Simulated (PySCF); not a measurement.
(EtZn-mu-Cl)2, C4H10Cl2Zn2 (singlet state).
Structure used (PBE0-D3(BJ)/def2-SVP), in Å, numbered top down from 1:
```
atom  x, y, z in Å
Zn1   -1.6263    0.4769    0.6746
C2    -2.4764    1.3387    2.2190
C3    -1.5067    2.0761    3.1399
Cl4   -0.8004   -1.6279    0.1128
Zn5    0.2499   -0.6189   -1.7387
C6     1.6751   -1.3189   -2.8854
C7     2.7839   -2.0102   -2.0965
Cl8   -0.9064    1.3632   -1.3930
H9    -3.2367    2.0360    1.8280
H10   -3.0273    0.5649    2.7798
H11   -2.0286    2.5595    3.9845
H12   -0.7538    1.4010    3.5781
H13   -0.9559    2.8710    2.6112
H14    1.2190   -2.0187   -3.6064
H15    2.0784   -0.4849   -3.4833
H16    3.2992   -1.3164   -1.4123
H17    3.5588   -2.4378   -2.7565
H18    2.3978   -2.8368   -1.4782
```

Theory: PySCF, TDDFT CAM-B3LYP/def2-SVPD, vertical, gas phase, core orbitals frozen in the response.

```
state  E (eV)  ν̃ (cm⁻¹)       f   main configurations (H = HOMO, L = LUMO)
   S1    5.96      48040   0.334                     H→L (71%), H→L+1 (16%)
   S2    6.06      48870   0.166      H→L+1 (58%), H-1→L+2 (20%), H→L (17%)
   S3    6.11      49250   0.051                 H→L+2 (60%), H-1→L+1 (32%)
   S4    6.37      51380   0.030                   H-1→L (71%), H→L+4 (16%)
   S5    6.90      55670  0.0018                   H→L+3 (71%), H→L+4 (12%)
   S6    7.27      58630  0.0009                   H→L+4 (49%), H-1→L (20%)
   S7    7.30      58900  0.0019                 H-1→L+1 (54%), H→L+2 (23%)
   S8    7.35      59270   0.020   H-1→L+2 (44%), H-1→L+3 (14%), H→L+1 (9%)
   S9    7.38      59550  0.0024  H-1→L+3 (40%), H-1→L+2 (15%), H-2→L (12%)
  S10    7.41      59810   0.042    H-2→L (29%), H-1→L+4 (22%), H→L+6 (13%)
  S11    7.46      60150   0.063    H-1→L+4 (29%), H-2→L (23%), H-3→L (13%)
  S12    7.55      60920   0.029                 H→L+5 (64%), H-1→L+6 (13%)
  S13    7.58      61120   0.063                   H-3→L (64%), H-2→L (19%)
  S14    7.76      62580   0.014                              H-2→L+1 (86%)
  S15    7.77      62670   0.333  H-1→L+5 (54%), H→L+6 (18%), H-1→L+4 (13%)
```

Triplets (Tamm–Dancoff): T1 5.13 eV, H→L (71%), H-1→L+4 (12%); T2 5.31 eV, H-1→L (49%), H→L+4 (21%), H→L+2 (10%); T3 5.60 eV, H→L+1 (59%), H-1→L+2 (24%); T4 5.66 eV, H→L+2 (46%), H-1→L+1 (29%).

The lowest singlet comes at 208 nm (575 kJ/mol) in the ultraviolet; it is strong; its leading configuration is HOMO→LUMO (71%). The largest oscillator strength of a single state is 0.334. For S1 the Löwdin share of zinc is 16% in HOMO and 49% in LUMO. Orbital energies (eV): HOMO-3 -10.69, HOMO-2 -10.42, HOMO-1 -8.96, HOMO -8.51, LUMO 0.00, LUMO+1 0.46, LUMO+2 0.64. Weighted by f, the mean energy of these states is 6.83 eV. The listed states span 1.81 eV, and the widest gap between neighbours is 0.53 eV (S4 to S5). The window holds the lowest 15 singlets.

Cost: the TDDFT CAM-B3LYP/def2-SVPD run behind this (18 atoms in its input) needed 2.1 min (wall time) on 2 threads of Intel Xeon Platinum 8259CL, with a peak memory of 2 GiB. The host was shared with other jobs, which can slow a run.
